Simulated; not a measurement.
Results of a calculation; reference values are marked as such.
Ionisation of Sg, [Rn] 5f14 6d4 7s2, to Sg+, [Rn] 5f14 6d3 7s2, under several functionals. Scalar-relativistic Kohn-Sham, spin-polarised, spherical densities, point nucleus; open shells are filled with parallel spins first (spin-orbit coupling, left out, can overturn this in heavy ions); a radial shooting solver on a logarithmic mesh with Libxc functionals.

functional	E(Sg) (hartree)	Exc (hartree)	IE (eV)	-e(HOMO) (eV)	<r> HOMO (bohr)	IE error (eV)
OLYP	-40546.5264	-627.9997	8.237	4.237	2.297	+0.437
Wu-Cohen GGA	-40531.8953	-612.9538	8.350	4.373	2.323	+0.550
RPBE	-40535.4577	-616.5106	8.291	4.335	2.325	+0.491
exchange-only PBE	-40527.4570	-608.4147	7.582	3.727	2.363	-0.218
PBE	-40534.3094	-615.3555	8.318	4.354	2.327	+0.518
revPBE	-40535.1561	-616.2081	8.287	4.326	2.324	+0.487
exchange-only B88	-40530.0015	-610.9266	7.590	3.723	2.357	-0.210
LDA (Slater exchange, Perdew-Zunger correlation)	-40514.8362	-596.2222	8.438	4.450	2.323	+0.638
XLYP	-40537.6375	-618.5834	8.061	4.086	2.336	+0.261

NIST Atomic Spectra Database: 7.8 eV (semi-empirical). Closest: exchange-only B88. The Delta-SCF values span 0.86 eV, the total energies 31.69 hartree. The highest occupied level is 6d. Open shells are spherical and high-spin; term and fine-structure splittings are not resolved. Spin-orbit splitting is averaged out at the scalar-relativistic level.

Cost: 18 timed runs behind this took 0.38 to 0.44 s of wall time each (median 0.41 s), on one thread (processor not recorded).
